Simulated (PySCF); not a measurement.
# Unknown compound

Molecular formula: C4H8N2OSi2. Simulated spectra:

¹H NMR (400 MHz, computed): δ 5.15 (s, 3H), 1.28 (s, 1H), 0.79 (br s, 4H).

¹³C{¹H} NMR (computed): δ 93.1, 84.7, 74.4, 73.3.

PySCF calculation with structure optimised with GFN2-xTB and GIAO PBE0/pcSseg-1 shieldings; non-relativistic Hamiltonian, in vacuum, equivalent nuclei averaged, a single conformation.

Chemical shifts δ = σref − σ; TMS for ¹H, ¹³C, all at this level.

Question: Propose a structure and justify it.

Answer: 
The formula gives 4 degrees of unsaturation (no ring in the answer). 4 carbon signals for 4 carbons: no two carbons are equivalent. Carbon types of the structure: 3 × C, 1 × CH, leaving 7 H on heteroatoms. δC 93.1, 84.7, 74.4: alkyne carbon; the triple bond shields along its axis, which puts it between sp3 and sp2 carbons. δC 73.3: terminal alkyne carbon; sp carbons lie upfield of alkene carbons because the cylindrical π system leaves one tensor component strongly shielded. δH 5.15: hydrogen on a silicon bonded to O. δH 1.28: hydrogen on a terminal alkyne carbon; it lies on the axis of the triple bond, in its shielding cone. δH 0.79: hydrogen on a nitrogen bonded to Si; exchangeable; this is the value without hydrogen bonding to other molecules.

Structure: SMILES O([Si](C#CC#C)(N)N)[SiH3].

The shifts were computed for this structure.

Exchangeable OH/NH protons stand at their gas-phase positions; hydrogen bonding in a real sample shifts them, mostly to higher δ. Shifts are as computed. Against solution values, carbons near 30 ppm lie about +3 ppm off and those near 130 ppm about +5 ppm. Of 1211 compounds with measured shifts, 218 miss one by over three times the rms of a fit or turn the order of signals round; such compounds aren't used in these exercises. No couplings were computed; multiplicities are counted from neighbouring protons, with m where these are inequivalent, close in shift, in a saturated or five-membered ring or joined by F or P, and br s for small geminal =CH2 splittings.

Time and hardware: the PBE0/pcSseg-1 NMR shielding run behind this (17 atoms in its input) took 36 s (wall time) on one thread (processor not recorded).
